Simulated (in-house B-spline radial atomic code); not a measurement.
Successive ionisation energies of actinium; each step leads to the configuration of the next row (after the last: [Kr] 4d5). Dirac energy differences include first-order Breit, QED and recoil terms. NIST's values go from ground level to ground level; the uncertainty of those that are theory runs from under 0.1 % in few-electron ions to several per cent in heavy many-electron ones. Computed with a radial B-spline atomic code at the basis-set limit: Dirac-Hartree-Fock, average of the configuration, finite nuclei.

```csv
ion,configuration,ionisation energy (eV),tabulated value (eV),tabulated kind,computed minus tabulated (eV),highest orbital,largest mean radius (bohr)
Ac31+,[Kr] 4d10 4f12,1210.6,1170,tabulated theory,40.6,4f7/2,0.36713
Ac32+,[Kr] 4d10 4f11,1272.1,1240,tabulated theory,32.1,4f7/2,0.36465
Ac33+,[Kr] 4d10 4f10,?,?,tabulated theory,?,?,?
Ac34+,[Kr] 4d10 4f9,1398.3,1380,tabulated theory,18.3,4f7/2,0.35973
Ac35+,[Kr] 4d10 4f8,?,?,tabulated theory,?,?,?
Ac36+,[Kr] 4d10 4f7,1528.8,1530,tabulated theory,-1.2,4f7/2,0.35486
Ac37+,[Kr] 4d10 4f6,1595.7,1610,tabulated theory,-14.3,4f7/2,0.35245
Ac38+,[Kr] 4d10 4f5,1663.6,1680,tabulated theory,-16.4,4f7/2,0.35006
Ac39+,[Kr] 4d10 4f4,1732.6,1750,tabulated theory,-17.4,4f7/2,0.34802
Ac40+,[Kr] 4d10 4f3,?,?,tabulated theory,?,?,?
Ac41+,[Kr] 4d10 4f2,1873.6,1900,tabulated theory,-26.4,4f7/2,0.34439
Ac42+,[Kr] 4d10 4f1,1945.6,1970,tabulated theory,-24.4,4f7/2,0.34258
Ac43+,[Kr] 4d10,2316.1,2298,tabulated theory,18.1,4d5/2,0.34077
Ac44+,[Kr] 4d9,2383.9,2362,tabulated theory,21.9,4d5/2,0.33922
Ac45+,[Kr] 4d8,2452.3,2430,tabulated theory,22.3,4d5/2,0.33768
Ac46+,[Kr] 4d7,2521.3,2503,tabulated theory,18.3,4d5/2,0.33616
Ac47+,[Kr] 4d6,2591.0,2572,tabulated theory,19.0,4d5/2,0.33465
```

**Question.** Fill in the row of Ac33+.

**Answer.** ionisation energy (eV): 1334.7; tabulated value (eV): 1310; computed minus tabulated (eV): 24.7; highest orbital: 4f7/2; largest mean radius (bohr): 0.36219.

**Question.** Fill in the row of Ac35+.

**Answer.** ionisation energy (eV): 1463.0; tabulated value (eV): 1460; computed minus tabulated (eV): 3.0; highest orbital: 4f7/2; largest mean radius (bohr): 0.35729.

**Question.** Fill in the row of Ac40+.

**Answer.** ionisation energy (eV): 1802.6; tabulated value (eV): 1820; computed minus tabulated (eV): -17.4; highest orbital: 4f7/2; largest mean radius (bohr): 0.3462.

Where a p, d or f electron is removed, the computed value is a mean over both j, so it misses the tabulated one by a part of the spin-orbit splitting; averaging over terms and missing correlation add to the gap, relatively most at low charge.

Cost: 18 timed runs behind this took 0.5 to 1.6 s of wall time each (median 0.88 s), on one thread (processor not recorded).
